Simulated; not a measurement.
Complexes of Mn with 4 d electrons: binding per atom (eV) at several levels, gas phase, relaxed structures. Binding counts from free atoms in the multiplicity of their measured ground term, without zero-point energy. Singlets are spin-restricted. Names give formal oxidation states. The structures are stationary points that may keep the symmetry of their start. Remarks come from the PBE and PBE0 runs and from stability tests at other levels; not every state was tested.

```
                                      species    state            geometry  PBE-D4/def2-SVP  B3LYP-D4/6-31G                                                    remarks
                     Mn(S2COMe)3 (C6H9MnO3S6)  quintet  r2SCAN-D4/def2-SVP             4.30            3.72  triplet lower at PBE, spin-contaminated (⟨S²⟩ up to 6.20)
       MnCl tetracyanoporphyrin (C24H8ClMnN8)  quintet  r2SCAN-D4/def2-SVP             6.08            5.44                                                          –
MnCl tetrapyrazinoporphyrazine (C24H8ClMnN16)  quintet     PBE-D4/def2-SVP             5.99            5.22                                                          –
```

(1) Estimate the column for PBE0-D4/def2-SVP.

(1) Mn(S2COMe)3 (C6H9MnO3S6) 4.11; MnCl tetracyanoporphyrin (C24H8ClMnN8) 5.85; MnCl tetrapyrazinoporphyrazine (C24H8ClMnN16) 5.72.

Timing: 17 timed runs behind this (inputs of 25 to 50 atoms) needed 4.5 to 81 s of wall time each (median 13 s), on one NVIDIA H100 GPU, with 2 threads of AMD EPYC 7R13. Of these: PBE0-D4/def2-SVP single point (4 runs, 25 to 50 atoms), 4.5 to 20 s each; r2SCAN-D4/def2-SVP relaxation (2 runs, 25 to 42 atoms), 37 to 81 s each. Each time covers all that its run computed. The hosts and some GPUs were shared, and the program was a development build.
